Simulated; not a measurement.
The numbers below are computed, except where a source is named.
Ionisation ladder of strontium, from Sr22+ to Sr37+. Each ion is in the ground configuration listed by NIST, and IE = E(next ion) - E(this ion), with E = 0 for the bare nucleus. Level of theory: Dirac Kohn-Sham, relativistic LDA (MacDonald-Vosko exchange, VWN5 correlation), spin-unpolarised, spherical densities, finite nucleus; open shells fill j = l - 1/2 first; Fermi nuclear charge, rms radius 4.224 fm (a radial shooting solver on a logarithmic mesh with Libxc functionals).

species  configuration  E (hartree)  IE, Delta-SCF (eV)  IE, NIST (eV)       kind  error (eV)
Sr22+     [Ne] 3s2 3p4  -2872.92115              1039.5           1038  semi-emp.        +1.5
Sr23+     [Ne] 3s2 3p3  -2834.72075              1093.6           1105  semi-emp.       -11.4
Sr24+     [Ne] 3s2 3p2  -2794.53063              1164.8           1165  semi-emp.        -0.2
Sr25+     [Ne] 3s2 3p1  -2751.72422              1220.7           1211  semi-emp.        +9.7
Sr26+         [Ne] 3s2  -2706.86263              1334.0           1333  semi-emp.        +0.6
Sr27+         [Ne] 3s1  -2657.83745              1385.4         1387.2  semi-emp.        -1.8
Sr28+             [Ne]  -2606.92618              3340.9           3345  semi-emp.        -3.8
Sr29+     [He] 2s2 2p5  -2484.15123              3497.6           3497  semi-emp.        +0.6
Sr30+     [He] 2s2 2p4  -2355.61583              3656.6           3664  semi-emp.        -7.4
Sr31+     [He] 2s2 2p3  -2221.23749              3817.6           3830  semi-emp.       -12.4
Sr32+     [He] 2s2 2p2  -2080.94301              4061.4           4053  semi-emp.        +8.4
Sr33+     [He] 2s2 2p1  -1931.68836              4229.2           4232  semi-emp.        -2.8
Sr34+         [He] 2s2  -1776.26639              4464.5           4465  semi-emp.        -0.5
Sr35+         [He] 2s1  -1612.20033              4595.8         4612.4     theory       -16.6
Sr36+             [He]  -1443.30954             19352.5        19345.6     theory        +6.9
Sr37+              1s1   -732.11938             19922.0        20025.3     theory      -103.3

Reference values: NIST Atomic Spectra Database (exp. = measured, semi-emp. = semi-empirical, theory = theoretical value adopted there). Errors are taken from the NIST values before rounding. The ionisation energy per charge of the ion left behind rises most, in proportion, at Sr36+ ([He]), from 127.66 to 523.04 eV. Against the entries that are not theoretical the mean signed error is -0.1 % and the largest -1.0 %. Spin polarisation and multiplet splitting are left out, so open shells lie too high by an amount that depends on their filling.

Beside tabulated values, note that spin-unpolarised runs miss the spin-polarisation part of the exchange energy of open shells.

Run times: 16 timed runs behind this took 0.02 to 0.07 s of wall time each (median 0.04 s), on one thread (processor not recorded).
